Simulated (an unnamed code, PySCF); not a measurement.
Energy difference R1 + R2 → P1, each structure at its B3LYP-D3(BJ)/def2-TZVP stationary point, reached from a drawn start (curvature not checked).
P1, FH4N (SMILES F.N) (charge 0, multiplicity 1):
```xyz
6

N     -0.00001     0.00000     0.53704
H      0.94647     0.00000     0.90088
H     -0.47327     0.81968     0.90082
H     -0.47327    -0.81968     0.90082
H      0.00000     0.00000    -1.13868
F     -0.00002     0.00000    -2.10088
```
R1, HF (SMILES F) (charge 0, multiplicity 1, Z-matrix in Å and degrees):
```
F
H 1 0.9245
```
R2: NH3 (SMILES N), charge 0, multiplicity 1.

P less R. No zero-point or thermal terms. One arrangement of each flexible species, with no search for the lowest. No counterpoise correction.

Cores are frozen in the correlated methods.

Programs: unnamed code; PySCF for the D3/D4 terms. No computed number here is a measurement.

### Question
What reaction energy does PBE0-D4/def2-TZVPPD give?

### Answer
-14.1 kcal/mol

### Question
Predict the reaction energy from CCSD(T)/aug-cc-pVTZ.

### Answer
-12.7 kcal/mol

### Question
Predict the reaction energy from CCSD/aug-cc-pVDZ.

### Answer
-12.3 kcal/mol
